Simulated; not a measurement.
The numbers below are computed, except where a source is named.
All-electron atom: Tb V in [Kr] 4d10 4f7.5 5s1.5 5p6 (fractional occupations, a model configuration). Level of theory: scalar-relativistic Kohn-Sham, TASK exchange with Perdew-Wang LDA correlation, spin-unpolarised, spherical densities, finite nucleus; meta-GGA in the generalised Kohn-Sham scheme; Fermi nuclear charge, rms radius 5.06 fm (a radial shooting solver on a logarithmic mesh with Libxc functionals).

Unscreened Slater integrals over Kohn-Sham orbitals (cm^-1).

integral    value
F0(4f,4f)  257550
F2(4f,4f)  122740
F4(4f,4f)   77064
F6(4f,4f)   55455
F0(4f,5p)  163700
F2(4f,5p)   56880
G2(4f,5p)   28350
G4(4f,5p)   22335
F0(4f,5s)  180040
G3(4f,5s)   32647
F0(4f,4d)  283510
F2(4f,4d)  136360
F4(4f,4d)   87142
G1(4f,4d)  160420
G3(4f,4d)  100930
G5(4f,4d)   71419
F0(5p,5p)  136660
F2(5p,5p)   74187
F0(5p,5s)  144370
G1(5p,5s)   97630
F0(5p,4d)  170150
F2(5p,4d)   48850
G1(5p,4d)   13794
G3(5p,4d)   13487
F0(5s,5s)  154080
F0(5s,4d)  188590
G2(5s,4d)   20004
F0(4d,4d)  318310
F2(4d,4d)  161760
F4(4d,4d)  108250

Derived for the open shells (J is the average intra-shell exchange parameter used in DFT+U). 4f: F4/F2 = 0.628, F6/F2 = 0.452, J = (286 F2 + 195 F4 + 250 F6)/6435 = 9945 cm^-1.

The run behind this took 0.16 s of wall time on one thread of AMD EPYC 7R43. The host was shared, so the time is rough.
